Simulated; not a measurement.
Excited configurations of Am I: one electron is placed in a higher orbital outside [Rn] 5f7 7s1. The ground configuration is [Rn] 5f7 7s2. Method: scalar-relativistic Kohn-Sham, r2SCAN, spin-unpolarised, spherical densities, finite nucleus; meta-GGA in the generalised Kohn-Sham scheme; Fermi nuclear charge, rms radius 5.9048 fm; computed with a radial shooting solver on a logarithmic mesh with Libxc functionals. Excitation = E - E(ground); binding = E(ion) - E, where the ion is the core of charge +1; n* = 1/sqrt(2 binding) in atomic units, and the quantum defect is n - n*.

outer orbital  excitation (eV)  binding (eV)     n*  <r> (bohr)
6d                       2.832         3.521  1.966       3.984
7p                       3.096         3.257  2.044       5.924
7d                       5.018         1.335  3.192       12.44

The Delta-SCF ionisation energy is 6.353 eV (NIST Atomic Spectra Database: 5.974 eV, measured). Self-interaction in the functional shifts the binding energies and quantum defects, so they are the method's values and not measured ones. Spin polarisation and multiplet splitting are left out, so open shells lie too high by an amount that depends on their filling. Spin-orbit splitting is averaged out at the scalar-relativistic level.

Beside tabulated values, note that spin-unpolarised runs miss the spin-polarisation part of the exchange energy of open shells, and scalar-relativistic runs lack spin-orbit coupling.

Timing: 5 timed runs behind this needed 0.14 to 0.15 s of wall time each (median 0.14 s), on one thread (processor not recorded).
